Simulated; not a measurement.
Species: NV- centre in C33NH36, charge -1, gas phase. Level: CAM-B3LYP-D3(BJ)/def2-SVP // PBE-D3(BJ)/def2-SVP.  1 Ha = 627.51 kcal/mol.

```csv
state,geometry,total energy (Ha),<S²>
restricted singlet,restricted singlet,-1332.28487,0.00
broken-symmetry singlet,restricted singlet,-1332.31142,0.95
triplet,triplet,-1332.32773,2.02
```

**Question.** How much does spin polarisation lower the singlet? Give singlet minus triplet from the broken-symmetry energy, then after Yamaguchi's approximate spin projection, and say which state lies lower.

**Answer.** Restricted minus broken-symmetry singlet: 16.7 kcal/mol. Broken-symmetry singlet minus triplet: 10.23 kcal/mol. The projection scales this by <S²>T / (<S²>T − <S²>BS) = 2.02 / 1.07 = 1.89, which gives 19.3 kcal/mol, so the triplet lies lower at this level. The projection assumes that the triplet alone contaminates the singlet, and the two geometries differ; the broken-symmetry state wasn't relaxed, which puts the singlet too high.
